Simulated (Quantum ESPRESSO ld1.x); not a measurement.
Fm9+, configuration [Rn] 5f5 (the NIST ground configuration). Method: Dirac Kohn-Sham, PBEsol, spin-unpolarised, spherical densities, point nucleus; open shells are shared between the two j in proportion to 2j + 1; computed with ld1.x of Quantum ESPRESSO 7.5.

Unscreened Slater integrals over Kohn-Sham orbitals (eV). Large and small components are both included.

F0(6p3/2,6p3/2): 17.790
F2(6p3/2,6p3/2): 9.8412
F0(6p3/2,5f7/2): 20.448
F2(6p3/2,5f7/2): 8.7449
G2(6p3/2,5f7/2): 4.3875
G4(6p3/2,5f7/2): 3.5328
F0(6p3/2,5f5/2): 20.527
F2(6p3/2,5f5/2): 8.6601
G2(6p3/2,5f5/2): 4.2069
G4(6p3/2,5f5/2): 3.4116
F0(6p3/2,6p1/2): 18.769
G2(6p3/2,6p1/2): 9.5379
F0(6p3/2,6s1/2): 19.240
G1(6p3/2,6s1/2): 11.394
F0(5f7/2,5f7/2): 26.961
F2(5f7/2,5f7/2): 13.871
F4(5f7/2,5f7/2): 9.2621
F6(5f7/2,5f7/2): 6.8825
F0(5f7/2,5f5/2): 27.181
F2(5f7/2,5f5/2): 13.975
F4(5f7/2,5f5/2): 9.3302
G2(5f7/2,5f5/2): 13.948
G4(5f7/2,5f5/2): 9.3152
G6(5f7/2,5f5/2): 6.9223
F0(5f7/2,6p1/2): 22.350
G4(5f7/2,6p1/2): 5.0373
F0(5f7/2,6s1/2): 23.371
G3(5f7/2,6s1/2): 6.6058
F0(5f5/2,5f5/2): 27.408
F2(5f5/2,5f5/2): 14.089
F4(5f5/2,5f5/2): 9.4077
F0(5f5/2,6p1/2): 22.455
G2(5f5/2,6p1/2): 6.3766
F0(5f5/2,6s1/2): 23.493
G3(5f5/2,6s1/2): 6.4362
F0(6p1/2,6p1/2): 20.051
F0(6p1/2,6s1/2): 20.682
G1(6p1/2,6s1/2): 14.397
F0(6s1/2,6s1/2): 21.402

Run time: the run behind this needed 1.3 s on one thread (processor not recorded).
